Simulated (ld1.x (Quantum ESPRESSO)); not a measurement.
## Logarithmic derivatives: gallium, PAW

- Element: Ga
- Generator: ld1.x (Quantum ESPRESSO) 7.5
- Type: PAW
- Functional: LDA (PZ)
- Relativity: scalar-relativistic
- Frozen core: [Ne]
- Valence charge: 21
- Reference configuration: 3s2 3p6 3d10 4s2 4p1
- Partial waves: 3s (bound): rcut 0.85, rcutus 0.95 bohr; 4s (bound): rcut 0.85, rcutus 0.95 bohr; 3p (bound): rcut 0.95, rcutus 1.10 bohr; 4p (bound): rcut 0.95, rcutus 1.10 bohr; 3d (bound): rcut 0.75, rcutus 0.90 bohr; 3d channel at -0.65 Ry: rcut 0.75, rcutus 0.90 bohr
- Local potential: all-electron potential smoothed inside 0.70 bohr (lloc = -1)
- Core correction: Bessel-smoothed model core inside 1.08 bohr
- Augmentation charge: PSQ, radius 0.80 bohr

The phase is arctan(r·u′/u) with u = r·R(r), unwrapped; energies in Ry, scanned from -13 to 5 Ry. A pole is an energy at which the radial function vanishes at the test radius. The pseudo phase is shifted by a multiple of π to meet the all-electron one at the reference energy, and phase errors are pseudo minus all-electron; the curves can meet again beyond the range given. Levels narrower than the energy grid can be missing from the lists of poles.

Question: For each channel, where are the poles, and over which energies does the pseudopotential scatter like the atom?

Answer:

```tsv
channel	radius (bohr)	reference energy (Ry)	poles, all-electron	poles, pseudo	unbroken range about the reference energy with phases within 0.05 rad	phase error 1 Ry above the reference energy (rad)
s	1.20	-0.67	-9.79	-9.79	the whole range	+0.000
p	1.20	-0.20	-5.94	-5.95	the whole range	-0.000
d	1.20	-1.43	0.33	0.33	the whole range	+0.000
```

The ghost test of this file was not conclusive. Its overlap operator is not positive definite in a basis up to 400 Ry (lowest eigenvalue s -0.58, p -0.45), so the file is unfit for use: the generalised eigenproblem breaks down once the basis is large enough, and its test numbers describe a broken file.

Phases in the d channel:

```json
{"E (Ry)": "-13.00", "all-electron": "1.335", "pseudo": "1.335"}
{"E (Ry)": "-12.52", "all-electron": "1.330", "pseudo": "1.330"}
{"E (Ry)": "-12.04", "all-electron": "1.325", "pseudo": "1.325"}
{"E (Ry)": "-11.56", "all-electron": "1.319", "pseudo": "1.319"}
{"E (Ry)": "-11.08", "all-electron": "1.313", "pseudo": "1.313"}
{"E (Ry)": "-10.60", "all-electron": "1.306", "pseudo": "1.306"}
{"E (Ry)": "-10.12", "all-electron": "1.299", "pseudo": "1.299"}
{"E (Ry)": "-9.64", "all-electron": "1.291", "pseudo": "1.291"}
{"E (Ry)": "-9.16", "all-electron": "1.282", "pseudo": "1.282"}
{"E (Ry)": "-8.68", "all-electron": "1.272", "pseudo": "1.272"}
{"E (Ry)": "-8.20", "all-electron": "1.262", "pseudo": "1.262"}
{"E (Ry)": "-7.72", "all-electron": "1.249", "pseudo": "1.249"}
{"E (Ry)": "-7.24", "all-electron": "1.235", "pseudo": "1.235"}
{"E (Ry)": "-6.76", "all-electron": "1.218", "pseudo": "1.218"}
{"E (Ry)": "-6.28", "all-electron": "1.199", "pseudo": "1.199"}
{"E (Ry)": "-5.80", "all-electron": "1.175", "pseudo": "1.175"}
{"E (Ry)": "-5.32", "all-electron": "1.146", "pseudo": "1.145"}
{"E (Ry)": "-4.84", "all-electron": "1.108", "pseudo": "1.107"}
{"E (Ry)": "-4.36", "all-electron": "1.057", "pseudo": "1.057"}
{"E (Ry)": "-3.88", "all-electron": "0.985", "pseudo": "0.984"}
{"E (Ry)": "-3.40", "all-electron": "0.874", "pseudo": "0.873"}
{"E (Ry)": "-2.92", "all-electron": "0.683", "pseudo": "0.683"}
{"E (Ry)": "-2.44", "all-electron": "0.322", "pseudo": "0.321"}
{"E (Ry)": "-1.96", "all-electron": "-0.302", "pseudo": "-0.302"}
{"E (Ry)": "-1.48", "all-electron": "-0.896", "pseudo": "-0.896"}
{"E (Ry)": "-1.00", "all-electron": "-1.228", "pseudo": "-1.228"}
{"E (Ry)": "-0.52", "all-electron": "-1.405", "pseudo": "-1.405"}
{"E (Ry)": "-0.04", "all-electron": "-1.513", "pseudo": "-1.513"}
{"E (Ry)": "0.44", "all-electron": "-1.586", "pseudo": "-1.586"}
{"E (Ry)": "0.92", "all-electron": "-1.640", "pseudo": "-1.640"}
{"E (Ry)": "1.40", "all-electron": "-1.683", "pseudo": "-1.683"}
{"E (Ry)": "1.88", "all-electron": "-1.720", "pseudo": "-1.720"}
{"E (Ry)": "2.36", "all-electron": "-1.752", "pseudo": "-1.753"}
{"E (Ry)": "2.84", "all-electron": "-1.783", "pseudo": "-1.784"}
{"E (Ry)": "3.32", "all-electron": "-1.812", "pseudo": "-1.814"}
{"E (Ry)": "3.80", "all-electron": "-1.842", "pseudo": "-1.844"}
{"E (Ry)": "4.28", "all-electron": "-1.873", "pseudo": "-1.875"}
{"E (Ry)": "4.76", "all-electron": "-1.906", "pseudo": "-1.908"}
```

The calculation behind this needed 1.9 s (wall time) on one thread (processor not recorded).
